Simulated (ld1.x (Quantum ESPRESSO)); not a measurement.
## Scattering properties, TM potential for Rh (Z = 45)

- Element: rhodium (Rh)
- Generator: ld1.x (Quantum ESPRESSO) 7.5
- Type: norm-conserving Troullier–Martins (Kleinman–Bylander form)
- Functional: LDA (PZ)
- Relativity: scalar-relativistic
- Frozen core: [Ar] 3d10 4s2
- Valence charge: 15
- Reference configuration: 4p6 4d8 5s0.75 5p0.25
- Partial waves: 5s (bound): rc 2.10 bohr; 4p (bound): rc 1.08 bohr; 4d (bound): rc 1.90 bohr
- Local potential: the d channel
- Core correction: a·sin(br)/r model core, default radius (core density twice the valence density)

Occupied shells without a wave of their own: 5p. They enter only through the test configuration that unscreens the potential, and ld1.x also counts them in the model core charge.

The phase is arctan(r·u′/u) with u = r·R(r), unwrapped; energies in Ry, scanned from -6 to 5 Ry. A pole is an energy at which the radial function vanishes at the test radius. The pseudo phase is shifted by a multiple of π to meet the all-electron one at the reference energy, and phase errors are pseudo minus all-electron; the curves can meet again beyond the range given. Levels narrower than the energy grid can be missing from the lists of poles.

```csv
channel,radius (bohr),reference energy (Ry),"poles, all-electron","poles, pseudo",unbroken range about the reference energy with phases within 0.05 rad,phase error 1 Ry above the reference energy (rad)
s,2.31,-0.36,3.61,2.67,-5.8 to 1.9,-0.030
p,2.31,-3.75,-3.63,-3.63,the whole range,+0.001
d,2.31,-0.48,0.08,0.08,below 2.7,+0.002
```

Note: ghost state, extra bound levels that the all-electron valence spectrum of the same l lacks: s at -85.8 eV. A true bound ghost makes a file unfit for plane-wave use. ld1.x takes every shell without a wave as core, so the model core holds the 5p electrons as well and exchange and correlation see them twice. This cancels in the reference configuration, but the file is broken for other ones, and its errors say nothing about a proper core correction.

Phases in the p channel:

```csv
E (Ry),all-electron,pseudo
-6.00,1.371,1.371
-5.74,1.364,1.364
-5.48,1.355,1.355
-5.22,1.345,1.345
-4.96,1.331,1.331
-4.70,1.312,1.312
-4.44,1.280,1.280
-4.18,1.206,1.206
-3.92,0.720,0.721
-3.66,-1.534,-1.534
-3.40,-1.691,-1.691
-3.14,-1.742,-1.741
-2.88,-1.771,-1.771
-2.62,-1.794,-1.793
-2.36,-1.814,-1.813
-2.10,-1.834,-1.833
-1.84,-1.855,-1.854
-1.58,-1.879,-1.877
-1.32,-1.906,-1.904
-1.06,-1.937,-1.935
-0.80,-1.975,-1.972
-0.54,-2.023,-2.019
-0.28,-2.086,-2.080
-0.02,-2.170,-2.162
0.24,-2.288,-2.278
0.50,-2.463,-2.447
0.76,-2.725,-2.702
1.02,-3.093,-3.063
1.28,-3.506,-3.478
1.54,-3.849,-3.830
1.80,-4.086,-4.075
2.06,-4.244,-4.238
2.32,-4.353,-4.349
2.58,-4.431,-4.429
2.84,-4.489,-4.489
3.10,-4.534,-4.535
3.36,-4.571,-4.572
3.62,-4.601,-4.603
3.88,-4.626,-4.629
4.14,-4.648,-4.651
4.40,-4.668,-4.671
4.66,-4.685,-4.689
4.92,-4.701,-4.705
```

Run time: the run behind this took 2.4 s of wall time on one thread (processor not recorded).
